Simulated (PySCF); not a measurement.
Structure with atom numbers: `[CH3:1][C:2]#[C:3][SiH3:4]` (H(Xn): hydrogen on atom n).

Geometry: PBE0-D3(BJ)/def2-SVP; GIAO shifts from PySCF, gas phase, non-relativistic, averaged over equivalent atoms.

At PBE0/pcSseg-1 (105 basis functions, 7.3 s wall time on 1 thread of an x86-64 server CPU, shared host):
```json
{"atoms": "C2", "δ (ppm)": "115.1"}
{"atoms": "C3", "δ (ppm)": "76.7"}
{"atoms": "C1", "δ (ppm)": "6.0"}
{"atoms": "Si4", "δ (ppm)": "-97.0"}
{"atoms": "H(Si4)", "δ (ppm)": "4.15"}
{"atoms": "H(C1)", "δ (ppm)": "1.96"}
```

Referencing at the same level of theory: 13C (184.41 ppm) and 29Si (351.99 ppm) and 1H (31.27 ppm) vs TMS.

Question: What do these become at B3LYP/pcSseg-2?

Answer: 
```json
{"atoms": "C2", "δ at B3LYP/pcSseg-2": "116.1", "change": "+1.0"}
{"atoms": "C3", "δ at B3LYP/pcSseg-2": "77.5", "change": "+0.8"}
{"atoms": "C1", "δ at B3LYP/pcSseg-2": "5.4", "change": "-0.6"}
{"atoms": "Si4", "δ at B3LYP/pcSseg-2": "-102.7", "change": "-5.7"}
{"atoms": "H(Si4)", "δ at B3LYP/pcSseg-2": "4.14", "change": "-0.01"}
{"atoms": "H(C1)", "δ at B3LYP/pcSseg-2": "1.98", "change": "+0.02"}
```

δ = σ(ref) − σ, references computed at the same level: TMS for 13C (σref 179.19), 29Si (σref 324.61), 1H (σref 31.39).

The largest change is at Si4 (silicon bonded to C, 3 H). Cost: 235 basis functions, 17 s wall time on 1 thread of an x86-64 server CPU, shared host. The order of the carbon signals is the same at both levels.
